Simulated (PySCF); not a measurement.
The PySCF input:
```python
from pyscf import gto, scf, dft

mol = gto.M(
    atom='''
B    -0.000000   -0.000000   -1.299651
Cl    0.000000    0.000000    0.382250
''',
    basis='def2-svp',
    charge=0,
    spin=2,
    verbose=4,
)

mf = dft.UKS(mol)
mf.xc = 'revpbe'
mf.grids.atom_grid = (99, 590)
mf.grids.prune = None
mf.kernel()
```

Question: What does this run give for the <S^2>, nuclear repulsion energy, total energy, Mulliken (on the basis functions themselves) charges in atom order, number of basis functions?

Answer: 
```
Item                                                                             Value
------------------------------------------------------------------  ------------------
<S^2>                                                                            2.006
nuclear repulsion energy                                                    26.7436 Eh
total energy                                                              -484.6461 Eh
Mulliken (on the basis functions themselves) charges in atom order  B1 -0.06, Cl2 0.06
number of basis functions                                                           32
```

These values belong to a triplet, as set by `spin=2`. It is an excited state: BCl's ground state is a closed-shell singlet.
